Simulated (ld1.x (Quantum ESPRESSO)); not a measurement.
fluorine (F) PAW: all-electron and pseudo phase curves

F, PAW, made with ld1.x (Quantum ESPRESSO) 7.5 (PW91, non-relativistic). Core [He], reference 2s2 2p5. Waves: 2s (bound): rcut 0.45, rcutus 0.60 bohr; 2s channel at -1.85 Ry: rcut 0.45, rcutus 0.60 bohr; 2p (bound): rcut 1.55, rcutus 1.90 bohr; 2p channel at 2.35 Ry: rcut 1.55, rcutus 1.90 bohr; 3d channel at 0.05 Ry: rcut 1.40, rcutus 1.60 bohr; 3d channel at 0.4 Ry: rcut 1.40, rcutus 1.60 bohr. Local part: all-electron potential smoothed inside 0.75 bohr (lloc = -1). Core correction: Bessel-smoothed model core inside 0.40 bohr. Augmentation charge: BESSEL, radius 0.45 bohr.

The phase is arctan(r·u′/u) with u = r·R(r), unwrapped; energies in Ry, scanned from -4 to 5 Ry. A pole is an energy at which the radial function vanishes at the test radius. The pseudo phase is shifted by a multiple of π to meet the all-electron one at the reference energy, and phase errors are pseudo minus all-electron; the curves can meet again beyond the range given. Levels narrower than the energy grid can be missing from the lists of poles.

| channel | radius (bohr) | reference energy (Ry) | poles, all-electron | poles, pseudo | unbroken range about the reference energy with phases within 0.05 rad | phase error 1 Ry above the reference energy (rad) |
| --- | --- | --- | --- | --- | --- | --- |
| s | 2.06 | -2.20 | -1.93 | -1.93 | the whole range | +0.000 |
| p | 2.06 | -0.82 | -0.46 | -0.46 | the whole range | -0.001 |
| d | 2.06 | 0.05 | none | none | above -2.8 | -0.000 |

The ghost test of this file was not conclusive. Its overlap operator is not positive definite in a basis up to 400 Ry (lowest eigenvalue d -5.58), so the file is unfit for use: the generalised eigenproblem breaks down once the basis is large enough, and its test numbers describe a broken file.

Phases in the d channel:

```csv
E (Ry),all-electron,pseudo
-4.00,1.356,1.357
-3.52,1.346,1.346
-3.04,1.334,1.335
-2.56,1.319,1.319
-2.08,1.303,1.302
-1.60,1.282,1.282
-1.12,1.256,1.256
-0.64,1.223,1.223
-0.16,1.179,1.179
0.32,1.115,1.115
0.80,1.018,1.018
1.28,0.852,0.852
1.76,0.528,0.527
2.24,-0.091,-0.094
2.72,-0.754,-0.760
3.20,-1.122,-1.129
3.68,-1.310,-1.318
4.16,-1.421,-1.430
4.64,-1.496,-1.507
```

Timing: the calculation behind this took 3 s (wall time) on one thread (processor not recorded).
